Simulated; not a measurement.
All-electron atom: Ra3+ in [Hg] 6p5.

Calculated with a radial shooting solver on a logarithmic mesh with Libxc functionals: non-relativistic Kohn-Sham, LDA (Slater exchange, Perdew-Wang correlation), spin-unpolarised, spherical densities, point nucleus; relativity is left out, which matters for an element this heavy.

Energy parts (eV):
| part | energy |
|---|---|
| total | -628226.31 |
| kinetic | 628043.26 |
| electron-nucleus | -1489656.18 |
| Hartree | 244133.23 |
| exchange-correlation | -10746.62 |

Orbitals (lengths in bohr, moments of r in powers of bohr; r(90%) holds 90 % of the orbital's charge):
| orbital | occ. | eigenvalue (eV) | r(90%) |
|---|---|---|---|
| 1s | 2 | -91528.38 | 0.0306 |
| 2s | 2 | -15727.29 | 0.110 |
| 2p | 6 | -15194.29 | 0.0981 |
| 3s | 2 | -3904.748 | 0.262 |
| 3p | 6 | -3645.994 | 0.254 |
| 3d | 10 | -3161.179 | 0.229 |
| 4s | 2 | -962.9568 | 0.553 |
| 4p | 6 | -845.8273 | 0.560 |
| 4d | 10 | -627.7791 | 0.573 |
| 4f | 14 | -327.7166 | 0.592 |
| 5s | 2 | -217.5435 | 1.16 |
| 5p | 6 | -174.1993 | 1.23 |
| 5d | 10 | -99.8930 | 1.44 |
| 6s | 2 | -50.5141 | 2.59 |
| 6p | 5 | -38.6065 | 2.92 |

The highest occupied level is 6p at -38.606 eV. Summed over all electrons, <r^2> = 54.43 bohr^2, which gives a Langevin (diamagnetic) susceptibility term of -43.1 x 10^-6 cm^3/mol. The density falls to 0.001 e/bohr^3 at r = 3.81 bohr.

The run behind this took 0.11 s of wall time on one thread (processor not recorded).
